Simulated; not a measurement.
Reaction: CH2S (SMILES S=C) + H+ → CH3S+ (SMILES C=[SH+])
Each species at its own B3LYP-D3(BJ)/def2-TZVP minimum.

Total energies in hartree. UHF or UKS for unpaired electrons; spin-orbit terms are left out. Correlated methods leave the cores frozen. No relativity. The restricted determinant of CH2S (C=S, singlet) is unstable towards broken spin symmetry in at least one set run.

| species | HF/cc-pV(T+d)Z | CCSD(T)/cc-pV(T+d)Z | HF/cc-pV(Q+d)Z | CCSD(T)/cc-pV(Q+d)Z | CCSDT(Q)/cc-pV(T+d)Z |
|---|---|---|---|---|---|
| 1: CH2S (SMILES S=C) | -436.55883 | -436.93752 | -436.56510 | -436.96612 | -436.93942 |
| 2: CH3S+ (SMILES [SH+]=C) | -436.86870 | -437.24047 | -436.87503 | -437.26749 | -437.24242 |

Q: Work out the proton affinity (enthalpy at 298 K, B3LYP-D3(BJ) rigid-rotor harmonic-oscillator terms), positive where energy is released in kcal/mol: take Hartree-Fock from cc-pV(Q+d)Z, extrapolate the CCSD(T) correlation energy as X^-3 (X = 3, 4), and add CCSDT(Q) - CCSD(T) in cc-pV(T+d)Z. The further terms named in the bracket sum to -0.00810 hartree. 1 hartree = 627.51 kcal/mol.

A: 
Species 1: correlation (64·(-0.40102) - 27·(-0.37869))/37 = -0.41731; step -0.00190; E1 = -436.56510 + (-0.41731) + (-0.00190) = -436.98431
H+ has no electrons: E = 0
Species 2: correlation (64·(-0.39246) - 27·(-0.37177))/37 = -0.40756; step -0.00195; E2 = -436.87503 + (-0.40756) + (-0.00195) = -437.28454
+1·E1 -1·E2 -0.00810 = 0.29213 hartree = 183.3 kcal/mol.
